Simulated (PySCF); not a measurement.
Task: Write Cartesian coordinates for `[C-]#C[C@@H](C(=C)Cl)C(F)(F)F` as optimised with GFN2-xTB. (Charge -1.)

Result: 
```
atom  x, y, z in Å
C1    -0.7469    1.5190   -2.4203
C2    -0.3190    0.7087   -1.6155
C3     0.1499   -0.3597   -0.6601
C4     1.0563    0.2558    0.3403
C5     0.7256    1.0726    1.3393
Cl6    2.7548   -0.0363    0.0471
C7    -1.0502   -1.0118   -0.0092
F8    -0.7111   -1.8898    0.9913
F9    -1.9350   -0.1822    0.5638
F10   -1.7585   -1.7637   -0.8762
H11    0.6654   -1.1650   -1.2064
H12    1.4684    1.5361    1.9641
H13   -0.3041    1.3169    1.5243
```

Any rigid rotation of these coordinates is as good. Atoms count from 1 in this order. C5 (terminal =CH2 carbon) is planar (angles 121.9°, 120.4° and 117.6°, sum 360.0°, 0.01 Å off the plane of its three neighbours). Of the pairs four or more bonds apart, F9···H13 is among the closest relative to their van der Waals radii: 2.41 Å, 90 % of the sum of Bondi's values. The C–C distances run from 1.220 Å (C1≡C2, drawn triple) to 1.513 Å (C3–C7, drawn single), a spread of 0.293 Å. C4 (vinylic C–Cl carbon) is planar (angles 127.5°, 118.0° and 114.3°, sum 359.7°, 0.04 Å off the plane of its three neighbours).

Bonds between heavy atoms (Å): C1≡C2 1.220, C2–C3 1.508, C3–C4 1.484, C4=C5 1.332, C4–Cl6 1.748, C3–C7 1.513, C7–F8 1.374, C7–F9 1.341, C7–F10 1.349.

Structure optimised with GFN2-xTB, isolated species.

Point group: C1 (no symmetry element, even within 0.4 Å). No GFN2-xTB frequencies stand behind this structure, so it isn't proved a minimum. Torsions: C2–C3–C4–C5 72°.

One conformer stands for the species.

These are computed values.

Time and hardware: the TDDFT PBE0/def2-SVPD run behind this (13 atoms in its input) took 51 s (wall time) on one thread of Arm Neoverse V1, with a peak memory of 0.95 GiB. The host was shared, so the time is rough.
